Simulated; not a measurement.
Reaction (substitution at a C–Si bond): `C=C[SiH](F)N[SiH2]Cl` + `O=CN[SiH3]` → `C=CN([SiH3])C=O` + `F[SiH2]N[SiH2]Cl`

Program: an electronic-structure code. Geometries: PBE0-D4/def2-TZVP. ΔE: electronic, gas phase. CCSD(T)/CBS is the MP2 limit (def2-TZVPP, def2-QZVPP) plus CCSD(T) − MP2 in def2-TZVPP, frozen cores. DFT in def2-TZVPP. Each species was taken in one conformer, which may not be the lowest.

`C=C[SiH](F)N[SiH2]Cl`:

Cartesian coordinates in Å:
```
C -0.984 -2.064 0.838
C -0.350 -0.920 1.085
Si -0.986 0.711 0.506
F -2.332 0.429 -0.316
N 0.194 1.477 -0.479
Si 1.475 0.753 -1.356
Cl 3.157 0.469 -0.193
H -1.914 -2.088 0.278
H -0.601 -3.022 1.179
H 0.582 -0.951 1.648
H -1.360 1.649 1.590
H 0.173 2.488 -0.493
H 1.067 -0.585 -1.828
H 1.878 1.652 -2.459
```

`O=CN[SiH3]`:

Cartesian coordinates in Å:
```
O 0.682 -1.657 0.829
C 0.920 -0.493 1.056
N 0.339 0.519 0.364
Si -0.806 0.131 -0.915
H 1.627 -0.172 1.843
H 0.592 1.461 0.617
H -0.153 -0.652 -1.987
H -1.976 -0.595 -0.373
H -1.225 1.458 -1.435
```

`C=CN([SiH3])C=O`:

Cartesian coordinates in Å:
```
C 1.807 -0.853 0.083
C 1.122 0.163 -0.430
N -0.240 0.406 -0.214
Si -1.205 -0.662 0.801
C -0.798 1.512 -0.827
O -0.206 2.285 -1.533
H 2.859 -0.956 -0.142
H 1.368 -1.605 0.730
H 1.586 0.901 -1.074
H -2.572 -0.091 0.793
H -1.200 -2.032 0.238
H -0.649 -0.687 2.175
H -1.872 1.620 -0.599
```

`F[SiH2]N[SiH2]Cl`:

Cartesian coordinates in Å:
```
F 1.852 -1.512 0.927
Si 0.576 -0.632 1.315
N 0.241 0.580 0.151
Si -0.797 0.482 -1.213
Cl 0.205 0.004 -2.946
H -0.586 -1.543 1.371
H 0.897 0.009 2.609
H 0.821 1.407 0.198
H -1.431 1.796 -1.457
H -1.778 -0.592 -0.954
```

CCSD(T)/CBS gives +56.6 kJ/mol.

Question: Another level gave +60.9 kJ/mol. Which?
A. CCSD/def2-TZVPP
B. PBE/def2-TZVPP
C. HF/def2-TZVPP
D. PBE0-D4/def2-TZVPP

Answer: C. HF/def2-TZVPP 60.9, CCSD/def2-TZVPP 56.3, PBE0-D4 52.0, PBE 47.3 kJ/mol.

Largest T1 diagnostic among the species: 0.015.

In def2-TZVPP, CCSD(T) changes the Hartree–Fock value by −6.8 kJ/mol (the triples alone add −2.2 kJ/mol) and MP2 changes it by −7.9 kJ/mol. From PBE to PBE0 (25 % exact exchange), in def2-TZVPP and without D4, ΔE moves by +3.5 kJ/mol.

CCSD(T)/CBS has its own doubt, a few kJ/mol and more with outer-core shells, so smaller differences from it don't rank the levels.

Wall-clock times of runs on species here (9 to 14 atoms): PBE0-D4/def2-TZVPP single point (4 runs), 1.6 to 2.8 s each on 2 to 4 threads, plus one NVIDIA H100 GPU for one of the runs; MP2/def2-QZVPP single point (4 runs), 4.6 to 20 s each on 2 to 4 threads, plus one NVIDIA H100 GPU for one of the runs; CCSD(T)/def2-TZVPP single point (4 runs), 8.5 s to 3.6 min each on 2 to 4 threads, plus one NVIDIA H100 GPU for one of the runs; PBE0-D4/def2-TZVP vibrational analysis (2 runs), 1.8 to 1.9 min each on 2 to 4 threads. They ran on various AMD EPYC and Arm Neoverse processors (where recorded). Some hosts and some GPUs were shared, so the times are rough. The program was a development build.
